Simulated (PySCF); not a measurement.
The aim was a calculation of FGa, charge +1, doublet, geometry from GFN2-xTB (such geometries of metal compounds can be far from the true shape) (a state made from the parent by changing its charge; the spin is typed, not shown lowest) with M062X/pcseg-1 (PySCF).

Here is a job for PySCF.
```python
from pyscf import gto, scf, dft

mol = gto.M(
    atom='''
Ga   -0.00000000   -0.00000000   -0.41893312
F     0.00000000    0.00000000    1.44299185
''',
    basis='pcseg-1',
    charge=1,
    spin=1,
    verbose=4,
)

mf = dft.UKS(mol)
mf.functional = 'm062x'
mf.kernel()
```

It wrote (shortened):

```
PySCF version 2.14.0

[INPUT] verbose = 4
[INPUT] num. atoms = 2
[INPUT] num. electrons = 39
[INPUT] charge = 1
[INPUT] spin (= nelec alpha-beta = 2S) = 1
[INPUT] symmetry False subgroup None
[INPUT] Mole.unit = angstrom
[INPUT] Symbol           X                Y                Z      unit          X                Y                Z       unit  Magmom
[INPUT]  1 Ga     0.000000000000   0.000000000000  -0.418933120000 AA    0.000000000000   0.000000000000  -0.791668861310 Bohr   0.0
[INPUT]  2 F      0.000000000000   0.000000000000   1.442991850000 AA    0.000000000000   0.000000000000   2.726859396479 Bohr   0.0

nuclear repulsion = 79.2945173546279
number of shells = 6
number of NR pGTOs = 107
number of NR cGTOs = 41
basis = pcseg-1
ecp = {}

******** <class 'pyscf.dft.uks.UKS'> ********
method = UKS
initial guess = minao
damping factor = 0
level_shift factor = 0
DIIS = <class 'pyscf.scf.diis.CDIIS'>
diis_start_cycle = 1
diis_space = 8
diis_damp = 0
SCF conv_tol = 1e-09
SCF conv_tol_grad = None
SCF max_cycles = 50
direct_scf = True
direct_scf_tol = 1e-13
number electrons alpha = 20  beta = 19
XC library pyscf.dft.libxc version 7.1.2
    S. Lehtola, C. Steigemann, M. J. T. Oliveira, and M. A. L. Marques,  SoftwareX 7, 1–5 (2018)
XC functionals = LDA,VWN
    P. A. M. Dirac,  Math. Proc. Cambridge Philos. Soc. 26, 376 (1930)
    F. Bloch,  Z. Phys. 57, 545 (1929)
    S. H. Vosko, L. Wilk, and M. Nusair,  Can. J. Phys. 58, 1200 (1980)
radial grids:
    Treutler-Ahlrichs [JCP 102, 346 (1995); DOI:10.1063/1.469408] (M4) radial grids

becke partition: Becke, JCP 88, 2547 (1988); DOI:10.1063/1.454033
pruning grids: <function nwchem_prune>
grids dens level: 3
symmetrized grids: False
atomic radii adjust function: <function treutler_atomic_radii_adjust>
small_rho_cutoff = 0
<class 'pyscf.dft.uks.UKS'> does not have attributes  functional
Set gradient conv threshold to 3.16228e-05
tot grids = 35168
init E= -2020.25008071097

cycle= 1 E= -2020.36685542708  delta_E= -0.117  |g|= 0.446  |ddm|= 1.28

cycle= 2 E= -2015.30353917048  delta_E= 5.06  |g|= 2.98  |ddm|= 2.61
cycle= 3 E= -2020.43158528608  delta_E= -5.13  |g|= 0.372  |ddm|= 1.97
cycle= 4 E= -2020.48559981063  delta_E= -0.054  |g|= 0.0855  |ddm|= 0.278
cycle= 5 E= -2020.48917984289  delta_E= -0.00358  |g|= 0.0263  |ddm|= 0.151
cycle= 6 E= -2020.48957075446  delta_E= -0.000391  |g|= 0.00239  |ddm|= 0.0335
cycle= 7 E= -2020.48957347618  delta_E= -2.72e-06  |g|= 0.000304  |ddm|= 0.00427
cycle= 8 E= -2020.48957354  delta_E= -6.38e-08  |g|= 0.000229  |ddm|= 0.000834
cycle= 9 E= -2020.48957356877  delta_E= -2.88e-08  |g|= 7.96e-05  |ddm|= 0.000436
cycle= 10 E= -2020.48957357183  delta_E= -3.06e-09  |g|= 1.67e-06  |ddm|= 8.25e-05
cycle= 11 E= -2020.48957357183  delta_E= -1.82e-12  |g|= 1.11e-06  |ddm|= 4.89e-06
Extra cycle  E= -2020.48957357182  delta_E= 1.09e-11  |g|= 4.5e-06  |ddm|= 5.58e-06
converged SCF energy = -2020.48957357182  <S^2> = 0.75156809  2S+1 = 2.0015675
```

### Question
Why isn't this the intended calculation, and what should change?

### Answer
The functional was set on a name that is no attribute, so the default LDA ran. The run ends without an error, but with the wrong result: -2020.48957 Eh against -2024.08927 Eh for the correct input (3.60 Eh). Signs: functional in use LDA,VWN in place of m062x; <S^2> 0.75 in place of 0.76. Mend: mf.xc.
```diff
 mf = dft.UKS(mol)
-mf.functional = 'm062x'
+mf.xc = 'm062x'
 mf.kernel()
```
